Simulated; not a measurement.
Values are calculated unless marked as measured or tabulated.
Species: the berkelium ion Bk5+. Configuration: [Hg] 5f6 6p5 7s1 (not the ground configuration). Code: a radial shooting solver on a logarithmic mesh with Libxc functionals. Model: non-relativistic Kohn-Sham, PBE, spin-polarised, spherical densities, point nucleus; open shells are filled with parallel spins first (spin-orbit coupling, left out, can overturn this in heavy ions); relativity is left out, which matters for an element this heavy.

Unscreened Slater integrals over Kohn-Sham orbitals (hartree). They are taken over the spin-up orbitals.

F0(7s,7s): 0.30970
F0(7s,6p): 0.36987
G1(7s,6p): 0.033140
F0(7s,5f): 0.39333
G3(7s,5f): 0.021725
F0(7s,6s): 0.37489
G0(7s,6s): 0.021383
F0(6p,6p): 0.56941
F2(6p,6p): 0.31515
F0(6p,5f): 0.66135
F2(6p,5f): 0.27309
G2(6p,5f): 0.13645
G4(6p,5f): 0.10885
F0(6p,6s): 0.59157
G1(6p,6s): 0.41170
F0(5f,5f): 0.90488
F2(5f,5f): 0.46249
F4(5f,5f): 0.30670
F6(5f,5f): 0.22697
F0(5f,6s): 0.70317
G3(5f,6s): 0.14952
F0(6s,6s): 0.61762

Derived for the open shells (J is the average intra-shell exchange parameter used in DFT+U). 5f: F4/F2 = 0.663, F6/F2 = 0.491, J = (286 F2 + 195 F4 + 250 F6)/6435 = 0.03867 hartree. 6p: J = F2/5 = 0.06303 hartree.

Cost: the calculation behind this took 0.26 s on one thread (processor not recorded).
